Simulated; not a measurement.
All-electron atom: Eu XIV in [Kr] 4d10 4f(5/2: 2, 7/2: 0) 5s2.

Method: Dirac Kohn-Sham, relativistic LDA (MacDonald-Vosko exchange, VWN5 correlation), spin-unpolarised, spherical densities, finite nucleus; Fermi nuclear charge, rms radius 5.1115 fm; computed with a radial shooting solver on a logarithmic mesh with Libxc functionals.

Energy parts (hartree):
part                       energy
total                 -10775.9103
kinetic                11681.8394
electron-nucleus      -25943.9105
Hartree                 3693.7456
exchange-correlation    -207.5848

Orbitals (lengths in bohr, moments of r in powers of bohr; <r^-3> diverges for s and p1/2):
orbital,occ.,eigenvalue (hartree),<r^-3>,<1/r>
1s1/2,2,-1773.864,-,69.92
2s1/2,2,-299.7274,-,16.66
2p1/2,2,-285.1867,-,16.65
2p3/2,4,-261.6406,9313,14.79
3s1/2,2,-73.68715,-,6.068
3p1/2,2,-67.34450,-,5.988
3p3/2,4,-62.53895,1962,5.517
3d3/2,4,-51.45985,329.2,5.397
3d5/2,6,-50.40961,293.9,5.279
4s1/2,2,-22.09173,-,2.586
4p1/2,2,-19.60554,-,2.491
4p3/2,4,-18.47793,463.0,2.335
4d3/2,4,-14.32811,68.33,2.151
4d5/2,6,-14.11428,60.47,2.113
4f5/2,2,-9.10687,11.02,1.789
4f7/2,0,-9.06928,10.74,1.778
5s1/2,2,-9.26857,-,1.210

The highest occupied level is 4f5/2 at -247.81 eV. Summed over all electrons, <r^2> = 12.67 bohr^2, which gives a Langevin (diamagnetic) susceptibility term of -10 x 10^-6 cm^3/mol.

The run behind this took 0.1 s of wall time on one thread (processor not recorded).
